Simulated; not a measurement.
Results of a calculation; reference values are marked as such.
Species: the gold ion Au3+. Configuration: [Xe] 4f14 5d8.

Level of theory: Dirac Kohn-Sham, LDA (Slater exchange, Perdew-Wang correlation), spin-unpolarised, spherical densities, point nucleus; open shells fill j = l - 1/2 first (a radial shooting solver on a logarithmic mesh with Libxc functionals).

Energy parts (eV):
total: -517973.80
kinetic: 595163.16
electron-nucleus: -1302434.65
Hartree: 198920.79
exchange-correlation: -9623.09

Orbitals (lengths in bohr, moments of r in powers of bohr):
| orbital | occ. | eigenvalue (eV) | <r> | <1/r> | <r^2> |
|---|---|---|---|---|---|
| 1s1/2 | 2 | -80628.32 | 0.01687 | 95.76 | 0.0003935 |
| 2s1/2 | 2 | -14246.01 | 0.07048 | 23.53 | 0.005942 |
| 2p1/2 | 2 | -13665.05 | 0.05800 | 23.48 | 0.004204 |
| 2p3/2 | 4 | -11831.11 | 0.06655 | 19.13 | 0.005392 |
| 3s1/2 | 2 | -3389.566 | 0.1834 | 8.632 | 0.03861 |
| 3p1/2 | 2 | -3128.128 | 0.1737 | 8.546 | 0.03520 |
| 3p3/2 | 4 | -2723.512 | 0.1894 | 7.411 | 0.04163 |
| 3d3/2 | 4 | -2288.563 | 0.1649 | 7.312 | 0.03191 |
| 3d5/2 | 6 | -2201.545 | 0.1697 | 7.054 | 0.03366 |
| 4s1/2 | 2 | -763.5084 | 0.4071 | 3.655 | 0.1873 |
| 4p1/2 | 2 | -652.0898 | 0.4095 | 3.546 | 0.1910 |
| 4p3/2 | 4 | -554.8017 | 0.4438 | 3.150 | 0.2240 |
| 4d3/2 | 4 | -372.3053 | 0.4521 | 2.948 | 0.2365 |
| 4d5/2 | 6 | -354.1881 | 0.4634 | 2.857 | 0.2482 |
| 4f5/2 | 6 | -119.8538 | 0.4949 | 2.482 | 0.2968 |
| 4f7/2 | 8 | -116.0353 | 0.5019 | 2.446 | 0.3053 |
| 5s1/2 | 2 | -144.5676 | 0.9237 | 1.486 | 0.9573 |
| 5p1/2 | 2 | -108.1247 | 0.9957 | 1.362 | 1.120 |
| 5p3/2 | 4 | -91.1758 | 1.091 | 1.218 | 1.343 |
| 5d3/2 | 4 | -41.9003 | 1.412 | 0.9247 | 2.306 |
| 5d5/2 | 4 | -40.0426 | 1.457 | 0.8927 | 2.457 |
| 6s1/2 | 0 | -33.6223 | 2.265 | 0.5661 | 5.722 |
| 6p1/2 | 0 | -25.4425 | 2.608 | 0.4880 | 7.601 |
| 6p3/2 | 0 | -23.1905 | 2.815 | 0.4498 | 8.849 |

The highest occupied level is 5d5/2 at -40.043 eV. For comparison, the ionisation energy in NIST's Atomic Spectra Database is 45 eV (theoretical). In exact Kohn-Sham theory the highest level is minus the ionisation energy, but local and semilocal functionals leave it too shallow, through self-interaction and a potential that decays too fast; potentials with the right tail come closer. Summed over all electrons, <r^2> = 37.58 bohr^2, which gives a Langevin (diamagnetic) susceptibility term of -29.8 x 10^-6 cm^3/mol.

Beside tabulated values, note that spin-unpolarised runs miss the spin-polarisation part of the exchange energy of open shells.

The run behind this took 0.23 s of wall time on one thread (processor not recorded).
